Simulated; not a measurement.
Reaction (redistribution): `[GeH3][SbH2]` + `C[SiH2]CB(F)F` → `FB(F)[CH2][SbH2]` + `C[SiH2][GeH3]`

Isolated molecules relaxed with PBE0-D4/def2-TZVP; ΔE leaves out vibrations. CCSD(T)/CBS adds triple-zeta CCSD(T) − MP2 to the extrapolated MP2 energy (def2 sets, frozen cores). Elements past krypton have def2 core potentials. For Ge, Sb outer-core shells are correlated without core-valence functions, which leaves a few kJ/mol of doubt a bond. Scalar relativity is left out up to krypton. One conformer a species, not always the lowest.

```
             level  ΔE (kJ/mol)
   CCSD/def2-TZVPP         51.2
CCSD(T)/def2-TZVPP         49.5
    MP2/def2-QZVPP         54.7
SCS-MP2/def2-QZVPP         53.0
```

(1) What does CCSD(T)/CBS give? (Estimate.)

Largest T1 diagnostic among the species: 0.013.

Answers

(1) The calculation gave: +51.1 kJ/mol. The listed levels differ from it by 0.1, -1.6, 3.6, 1.9 kJ/mol.

From PBE to PBE0 (25 % exact exchange), in def2-TZVPP and without D4, ΔE moves by +4.4 kJ/mol. In def2-TZVPP, CCSD(T) changes the Hartree–Fock value by −12.7 kJ/mol (the triples alone add −1.7 kJ/mol) and MP2 changes it by −8.6 kJ/mol.

CCSD(T)/CBS has its own doubt, a few kJ/mol and more with outer-core shells, so smaller differences from it don't rank the levels.

Wall times of runs on species here (7 to 13 atoms): PBE0-D4/def2-TZVPP single point (4 runs), 1.9 to 3.6 s each on 2 to 4 threads, plus one NVIDIA H100 GPU for one of the runs; PBE0-D4/def2-TZVP vibrational analysis (3 runs), 70 s to 2 min each on 2 to 4 threads. They ran on AMD EPYC 7R13 or Arm Neoverse V2 (where recorded). Some hosts and some GPUs were shared with other jobs. The program was a development build.
